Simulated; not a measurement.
Species: Mc. Configuration: [Rn] 5f14 6d8 7s2 7p5 (a chosen configuration; the ground configuration is not known). Method: scalar-relativistic Kohn-Sham, SCAN, spin-polarised, spherical densities, finite nucleus; open shells are filled with parallel spins first (spin-orbit coupling, left out, can overturn this in heavy ions); meta-GGA in the generalised Kohn-Sham scheme; Fermi nuclear charge, rms radius 6.1 fm (estimated from 0.836 A^(1/3) + 0.57 fm); computed with a radial shooting solver on a logarithmic mesh with Libxc functionals.

Normalised radial functions P(r) = r R(r), r in bohr:

| r | 7s down | 7p down |
|---|---|---|
| 0.002146 | 0.0902 | 0.0074 |
| 0.002518 | 0.0914 | 0.0093 |
| 0.002955 | 0.0909 | 0.0117 |
| 0.003468 | 0.0884 | 0.0146 |
| 0.00407 | 0.0834 | 0.0182 |
| 0.004776 | 0.0754 | 0.0226 |
| 0.00556 | 0.0647 | 0.0276 |
| 0.006524 | 0.0496 | 0.0337 |
| 0.007656 | 0.0305 | 0.0407 |
| 0.008985 | 0.0075 | 0.0486 |
| 0.01054 | -0.0188 | 0.0571 |
| 0.01237 | -0.0473 | 0.0658 |
| 0.01452 | -0.0757 | 0.0738 |
| 0.01704 | -0.1012 | 0.0803 |
| 0.02 | -0.1197 | 0.0835 |
| 0.02347 | -0.1266 | 0.0819 |
| 0.02754 | -0.1175 | 0.0733 |
| 0.03206 | -0.0909 | 0.0573 |
| 0.03762 | -0.0437 | 0.0313 |
| 0.04415 | 0.0195 | -0.0031 |
| 0.05181 | 0.0883 | -0.0424 |
| 0.0608 | 0.1467 | -0.0799 |
| 0.07135 | 0.1749 | -0.1062 |
| 0.08372 | 0.1556 | -0.1106 |
| 0.09825 | 0.0821 | -0.0852 |
| 0.1153 | -0.0330 | -0.0295 |
| 0.1353 | -0.1543 | 0.0455 |
| 0.1575 | -0.2285 | 0.1128 |
| 0.1848 | -0.2189 | 0.1512 |
| 0.2169 | -0.1045 | 0.1317 |
| 0.2546 | 0.0811 | 0.0499 |
| 0.2987 | 0.2571 | -0.0698 |
| 0.3506 | 0.3253 | -0.1755 |
| 0.4114 | 0.2281 | -0.2120 |
| 0.4828 | -0.0104 | -0.1489 |
| 0.5665 | -0.2816 | -0.0020 |
| 0.6648 | -0.4556 | 0.1735 |
| 0.7802 | -0.4359 | 0.3022 |
| 0.9083 | -0.2244 | 0.3246 |
| 1.066 | 0.1296 | 0.2243 |
| 1.251 | 0.4984 | 0.0227 |
| 1.468 | 0.7661 | -0.2208 |
| 1.723 | 0.8667 | -0.4372 |
| 2.021 | 0.8115 | -0.5849 |
| 2.372 | 0.6535 | -0.6505 |
| 2.784 | 0.4566 | -0.6386 |
| 3.267 | 0.2769 | -0.5656 |
| 3.834 | 0.1463 | -0.4552 |
| 4.463 | 0.0714 | -0.3382 |
| 5.237 | 0.0301 | -0.2229 |
| 6.146 | 0.0102 | -0.1311 |
| 7.212 | 0.0027 | -0.0680 |
| 8.464 | 0.0005 | -0.0308 |
| 9.932 | 0.0001 | -0.0120 |

7s down: eigenvalue -22.671 eV, 6 radial nodes at r = 0.00942, 0.0421, 0.111, 0.238, 0.480, 1.01 bohr, <r> = 1.95 bohr, 90 % of the charge inside 2.78 bohr. 7p down: eigenvalue -5.559 eV, 5 radial nodes at r = 0.0436, 0.123, 0.273, 0.568, 1.27 bohr, <r> = 3.00 bohr, 90 % of the charge inside 4.48 bohr.

Cost: the calculation behind this took 0.78 s on one thread (processor not recorded).
